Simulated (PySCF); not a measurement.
## Trend along the sixth-period p block: MF anions

MP2 with double-zeta basis sets in PySCF, for the lowest determinant that a PBE0 search found; no spin–orbit coupling. De refers to high-spin ground-configuration atoms (the charge goes to the atom of lower measured ionisation energy or higher electron affinity, which is not always the lowest computed limit).

```csv
M,basis,"reference, frozen orbitals",charged atom,state (unpaired electrons),Re (Å),ωe (cm⁻¹),De (eV)
Pb,aug-cc-pVDZ-PP/aug-cc-pVDZ,"UHF, 5",F−,triplet (π ↑↑),2.181,399,2.37
Bi,aug-cc-pVDZ-PP/aug-cc-pVDZ,"UHF, 5",F−,doublet (π ↑),2.141,447,1.13
At,aug-cc-pVDZ-PP/aug-cc-pVDZ,"UHF, 5",F−,doublet (σ ↑),2.400,296,1.55
```

The shortest bond is that of BiF⁻ (2.141 Å), the longest that of AtF⁻ (2.400 Å). PbF⁻ is bound most strongly (2.37 eV) and BiF⁻ least (1.13 eV).

The state changes along the series, so neighbouring rows are not always alike in their bonding.

Correlated steps freeze 5 core orbitals. Correlated levels converge slowly with the basis: in double zeta they bind strong bonds too weakly, by up to about 1 eV, and carry superposition errors of some tenths. Spin–orbit coupling is left out, which matters for elements this heavy, above all for dissociation energies. For an ion De counts to the pair picked by the measured ionisation energies or electron affinities, which need not be the lowest pair at this level. States were picked by a PBE0 search and need not be the measured ground states.
